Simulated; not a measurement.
The numbers below are computed, except where a source is named.
The mendelevium ion Md31+, configuration [Xe] 4f14 5d2 (the NIST ground configuration). Code: a radial shooting solver on a logarithmic mesh with Libxc functionals. Model: scalar-relativistic Kohn-Sham, PBE, spin-unpolarised, spherical densities, finite nucleus; Fermi nuclear charge, rms radius 5.89 fm (estimated from 0.836 A^(1/3) + 0.57 fm).

X-ray form factor f0, the Fourier transform of the density (f0(0) = 70):

sin(theta)/lambda (1/angstrom)  f0 (electrons)
0.05                                    69.865
0.1                                     69.461
0.15                                    68.799
0.2                                     67.892
0.25                                    66.760
0.3                                     65.426
0.4                                     62.261
0.5                                     58.626
0.6                                     54.752
0.8                                     47.050
1                                       40.204
1.25                                    33.285
1.5                                     27.922
2                                       20.386

Time and hardware: the run behind this took 0.15 s on one thread (processor not recorded).
